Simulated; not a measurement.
Ideal-gas functions of `[NH2][In]([NH2])[Cl]` at 600 K and 1 bar, from a frequency run at PBE0-D4/def2-TZVP.

Molar mass 182.32 g/mol, point group C2 (symmetry number 2), electronic degeneracy 1, moments of inertia 113.226, 204.806, 316.991 u Å². Harmonic wavenumbers (cm⁻¹, unscaled): 103, 109, 136, 240, 270, 355, 433, 453, 609, 638, 781, 823, 1553, 1555, 3561, 3562, 3664, 3664.

Use S(trans) = R[1.5 ln M + 2.5 ln T − 1.1517]; rotational temperatures θ = 24.2544 K / I; S(rot) = R[ln(√π/σ · √(T³/θAθBθC)) + 1.5]; for each mode x = 1.438777 ν̃/T, S = R[x/(eˣ − 1) − ln(1 − e⁻ˣ)] and H = RT x/(eˣ − 1); 1 cm⁻¹ = 0.0119627 kJ/mol; R = 8.31446 J/(mol·K).

Task: By hand: the entropy, in J/(mol·K).

Result: Translation 188.3. Rotation: θ = 0.2142, 0.1184, 0.0765 K, giving 117.2. Vibration, mode by mode: 19.96, 19.49, 17.67, 13.02, 12.07, 9.90, 8.37, 8.02, 5.87, 5.55, 4.22, 3.89, 0.97, 0.97, 0.02, 0.02, 0.01, 0.01, in all 130.0. Electronic 0.0. Sum 435.5 J/(mol·K).

Task: By hand: H − E and G − E in kJ/mol, counted from the electronic energy.

Result: Zero-point energy ½ × 22509 × 0.0119627 = 134.6; thermal vibration 37.5; translation, rotation and pV give 4 RT = 20.0. H − E = 192.1 kJ/mol, and G − E = 192.1 − 600 × 435.5/1000 = -69.2 kJ/mol.

Vibration gives 30 % of the entropy, 57.1 J/(mol·K) of it from the modes under 150 cm⁻¹: soft modes count most, and the harmonic formula is weakest for them. The sum counts one conformer and one mirror image; others add a mixing term.

Wall times of runs on this molecule (8 atoms): PBE0-D4/def2-TZVP relaxation, 28 s; PBE0-D4/def2-TZVP vibrational analysis, 2.5 min. They ran on 4 threads of Arm Neoverse N1. The hosts were shared, so the times are rough. The program was a development build.
